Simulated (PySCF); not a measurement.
Isomers of C3H9NOSi, one conformer each. Theory: core-valence-separated Tamm–Dancoff BHandHLYP/aug-pcX-1 (pcseg-1 on H, def2-SVPD on Si) in PySCF, non-relativistic, gas phase, PBE0-D3(BJ)/def2-SVP geometry. The energies are unshifted.

P. `C=CO[SiH2]NC`
Q. `CN(C)[SiH2]C=O`

Main lines, eV (oscillator strength):
1. C K: 282.9 (0.054), 284.4 (0.071), 285.4 (0.010), 285.8 (0.019), 286.2 (0.011); N K: 399.3 (0.015), 400.3 (0.020), 400.8 (0.003), 401.1 (0.017), 401.7 (0.003); O K: 533.1 (0.017), 533.7 (0.004), 534.0 (0.006), 534.6 (0.008), 534.8 (0.002)
2. C K: 282.4 (0.072), 285.8 (0.012), 286.1 (0.015), 286.5 (0.020), 287.0 (0.031); N K: 399.3 (0.005), 400.5 (0.005), 400.7 (0.007), 401.3 (0.013), 401.7 (0.016); O K: 527.9 (0.054)
Listed: the first five lines at most of each edge with a tenth or more of its strongest line's intensity; roots within 0.03 eV on the same or equivalent atoms are summed. Only the lowest roots were sought, and the top ones are left out.

**Question.** Which spectrum belongs to which isomer?

**Answer.** 1 = P, 2 = Q.
- P: first C line listed at 282.9 eV, hole on the terminal =CH2 carbon (1s→π*); first N line listed at 399.3 eV, hole on the silicon-bound nitrogen; first O line listed at 533.1 eV, hole on the silyl ether oxygen.
- Q: first C line listed at 282.4 eV, hole on the carbonyl carbon (1s→π*); first N line listed at 399.3 eV, hole on the silicon-bound nitrogen; first O line listed at 527.9 eV, hole on the carbonyl oxygen (1s→π*).

**Question.** What are the ground-state energies of the isomers at BHandHLYP/aug-pcX-1 (pcseg-1 on H, def2-SVPD on Si), relative to the lowest?

**Answer.** P 0.0, Q 130.5 kJ/mol (electronic energies on these geometries, no dispersion or zero-point terms).

Of two timed runs behind this (inputs of 15 atoms), the shorter took 22 s of wall time and the longer 58 s, on one thread of Arm Neoverse V2 (where recorded). Some hosts were shared, so the times are rough.
